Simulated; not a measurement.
```yaml
crystal:
  periodic: [false, false, false]
  atoms:
    - {symbol: F, position_ang: [-2.048836, 0.659296, -1.321389]}
    - {symbol: Al, position_ang: [-0.490004, 1.126217, -0.751466]}
    - {symbol: C, position_ang: [0.451487, -0.193228, 0.272775]}
    - {symbol: S, position_ang: [-0.423605, -1.777640, 0.572009]}
    - {symbol: H, position_ang: [0.007472, 2.496203, -1.199965]}
    - {symbol: H, position_ang: [0.674283, 0.274322, 1.200734]}
    - {symbol: H, position_ang: [1.442670, -0.316842, -0.206844]}
    - {symbol: H, position_ang: [0.521731, -2.370365, 1.350271]}
basis:
  gaussian: {orbitals: aug-cc-pVDZ, final_grid: {core_spheres: 5, valence_spheres: 4, degree: 11}, nuclear_model: gaussian, point_charges: [{charge: 0.50, position_ang: [4.593, -0.675, 0.860]}]}
magnetization: {spin_polarized: true, initial_magnetization: 1}
hamiltonian: {xc: {name: B2PLYP}}
output: {forces: true}
```

```sh
$ dft run in.yaml --threads 2 --pin off --events-out ev --progress --plain --max-ram 4352MiB
```

Shortened log:

```
Error: a molecule whose nuclei and cores have a total charge of 48 cannot have a net charge of 0 together with 1 unpaired electrons
```

Task: What is wrong with this run?

Result: The number of unpaired electrons doesn't fit the electron count. The program refused the input.
